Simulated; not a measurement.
The numbers below are computed, except where a source is named.
N I, 7 electrons, occupied as [He] 2s2 2p3 (the NIST ground configuration). Code: a radial shooting solver on a logarithmic mesh with Libxc functionals. Model: non-relativistic Kohn-Sham, BP86, spin-polarised, spherical densities, point nucleus; open shells are filled with parallel spins first.

Normalised radial functions P(r) = r R(r), r in bohr:

```
   r/bohr * 1s down (the largest magnitude, 1.87, reaches the edge; | marks zero)
  0.02354 |                    *
  0.03268 |                          *
  0.04501 |                                 *
  0.06248 |                                         *
  0.08604 |                                                *
   0.1194 |                                                     *
   0.1658 |                                                      *
   0.2283 |                                                 *
    0.317 |                                      *
     0.44 |                       *
   0.6059 |           *
   0.8412 |   *
    1.158 |*
    1.608 *
    2.232 *
    3.074 *
    4.268 *
    5.877 *
```

1s down: eigenvalue -382.90 eV, 0 radial nodes, <r> = 0.229 bohr, 90 % of the charge inside 0.411 bohr.

Time and hardware: the run behind this took 0.07 s of wall time on one thread (processor not recorded).
